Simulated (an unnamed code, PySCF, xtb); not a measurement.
Reaction R1 + R2 → P1, each structure at its B3LYP-D3(BJ)/def2-SVP stationary point, reached from a drawn start (curvature not checked).
R1, H6O7Si2 (SMILES O[Si](O)(O)O[Si](O)(O)O) (charge 0, multiplicity 1):
```tsv
atom	x (Å)	y (Å)	z (Å)
O	2.8885	0.4896	0.4175
Si	1.4467	-0.3075	0.5068
O	1.4162	-1.4414	-0.6890
O	1.2804	-0.8890	2.0383
O	0.1531	0.7133	0.2865
Si	-1.3675	0.5185	-0.2959
O	-1.7960	1.8802	-1.1215
O	-1.2792	-0.8580	-1.2345
O	-2.5418	0.2191	0.8145
H	3.2894	0.5015	-0.4594
H	0.5248	-1.5716	-1.0605
H	2.0631	-1.3074	2.4145
H	-1.0686	2.3859	-1.5024
H	-2.1131	-1.3127	-1.4045
H	-2.8962	0.9796	1.2895
```
P1, FH11O9Si2 (SMILES F.O.O.O[Si](O)(O)O[Si](O)(O)O) (charge 0, multiplicity 1, Z-matrix in Å and degrees):
```
Si
O 1 1.6387
H 2 1.0048 1 115.74
O 3 1.6050 2 171.71 1 -23.10
H 4 0.9666 3 113.57 2 -83.11
H 4 0.9888 5 103.58 3 -124.64
F 6 1.6441 4 167.75 5 33.28
H 7 0.9927 6 113.97 4 81.91
O 8 1.4606 7 174.00 6 4.19
H 9 0.9759 8 106.11 7 -60.15
H 9 0.9812 10 100.53 8 -107.61
O 1 1.6520 2 104.95 3 -175.38
Si 12 1.6598 1 120.37 2 55.30
O 13 1.6390 12 114.08 1 173.32
H 14 0.9645 13 116.12 12 89.67
O 13 1.6447 14 109.70 15 -33.15
H 16 0.9755 13 111.47 14 156.96
O 1 1.6618 2 113.68 3 60.99
H 18 0.9647 1 116.41 2 50.08
O 1 1.6629 2 114.15 3 -56.37
H 20 0.9757 1 110.74 2 -85.19
O 13 1.6697 14 108.70 15 -157.95
H 22 0.9647 13 117.29 14 58.26
```
R2, FH5O2 (SMILES F.O.O) (charge 0, multiplicity 1, Z-matrix in Å and degrees):
```
O
H 1 0.9677
H 1 0.9899 2 104.61
O 3 1.7737 1 149.65 2 -104.51
H 4 0.9674 3 113.63 1 -106.57
H 4 0.9801 5 104.00 3 -93.10
F 6 1.8212 4 147.45 5 104.50
H 7 0.9698 6 85.59 4 9.86
```

| level | reaction energy (kJ/mol) |
|---|---|
| GFN1-xTB | -40.1 |
| GFN2-xTB | -73.3 |
| HF/cc-pV(D+d)Z | -52.2 |
| HF/cc-pV(T+d)Z | -29.2 |
| HF/cc-pV(Q+d)Z | -23.4 |
| SVWN5/def2-TZVPP | -114.5 |
| PBE/def2-TZVPP | -66.3 |
| PBE-D3(BJ)/def2-TZVPP | -78.8 |
| PBE-D4/def2-TZVPP | -77.4 |
| BLYP/def2-TZVPP | -50.4 |
| BLYP-D3(BJ)/def2-TZVPP | -74.7 |
| BLYP-D4/def2-TZVPP | -71.5 |
| r2SCAN/def2-TZVPP | -69.8 |
| r2SCAN-D3(BJ)/def2-TZVPP | -74.8 |
| r2SCAN-D4/def2-TZVPP | -74.0 |
| B3LYP/def2-TZVPP | -54.0 |
| B3LYP-D3(BJ)/def2-TZVPP | -74.1 |
| B3LYP-D4/def2-TZVPP | -70.6 |
| PBE0/def2-TZVPP | -62.6 |
| PBE0-D3(BJ)/def2-TZVPP | -74.4 |
| PBE0-D4/def2-TZVPP | -72.7 |
| M06-2X/def2-TZVPP | -70.1 |
| wB97X-V/def2-TZVPP | -69.2 |
| wB97M-V/def2-TZVPP | -70.3 |
| MP2/cc-pV(D+d)Z | -93.5 |
| MP2/cc-pV(T+d)Z | -72.7 |
| MP2/cc-pV(Q+d)Z | -66.5 |
| SCS-MP2/cc-pV(D+d)Z | -84.6 |
| SCS-MP2/cc-pV(T+d)Z | -62.7 |
| SCS-MP2/cc-pV(Q+d)Z | -56.4 |
| CCSD/cc-pV(D+d)Z | -84.2 |
| CCSD(T)/cc-pV(D+d)Z | -90.6 |

P less R. No zero-point or thermal terms. One arrangement of each flexible species, with no search for the lowest. No counterpoise correction.

Cores are frozen in the correlated methods.

Run with the unnamed code (Gaussian orbitals); PySCF for M06-2X and the D3/D4 terms; xtb for the GFN methods. No computed number here is a measurement.

The unnamed code is an electronic-structure program.
